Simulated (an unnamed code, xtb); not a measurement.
One start relaxed at several levels (xtb for GFN2-xTB, else the unnamed code in def2-TZVP; the unnamed code runs restricted): C2H10Ge2, drawn as C[CH]([GeH3])[GeH3].

```xyz
14

C      1.0498    -0.6984    -0.9718
Ge    -0.6024     1.5895    -0.5064
Ge    -0.5821    -0.9777     1.3606
C      0.4976     0.1340     0.1789
H      0.2214    -1.1381    -1.5673
H      1.6848    -1.5189    -0.5755
H      1.6733    -0.0621    -1.6349
H      0.2547     2.4910    -1.4309
H     -1.7898     1.0008    -1.3102
H     -1.1440     2.4265     0.6802
H     -1.1239    -0.1122     2.5266
H     -1.7694    -1.5733     0.5618
H      0.2911    -2.1259     1.9270
H      1.3387     0.5646     0.7618
```
Charge 0, spin multiplicity 1.

Bonds are judged by distance (1.2 times the sum of covalent radii, 1.32 for bridging hydrogen, 1.5 where pieces are held stiffly; atoms across a flat four-ring of two O, N, S or halogen bridges, and doubly bridged s-block atoms, are not joined).

```tsv
level	first stationary point	lowering from it (kcal/mol)	final structure	point group	C–C bonds (Å)	C–Ge bonds (Å)	C–H bonds (Å)	lowest mode (cm⁻¹)	rough cost (core-s, shared machine)
GFN2-xTB	minimum	0.0	same bonds	Cs	1.524	1.975	1.090 to 1.094	106	-
PBE	minimum	0.0	same bonds	Cs	1.536	1.981	1.101 to 1.102	79	500
B3LYP (VWN5)	minimum	0.0	same bonds	Cs	1.537	1.980	1.093 to 1.094	78	1000
```

The multiplicity was held at 1; other spin states were not compared, and one may lie lower.
GFN2-xTB: Another start of this set ends 13.9 kcal/mol lower at this level (C[CH2][GeH2][GeH3]; C1).
PBE: Another start of this set ends 22.3 kcal/mol lower at this level ([CH3][GeH]([CH3])[GeH3]; Cs).
B3LYP (VWN5): Another start of this set ends 22.4 kcal/mol lower at this level ([CH3][GeH]([CH3])[GeH3]; Cs).
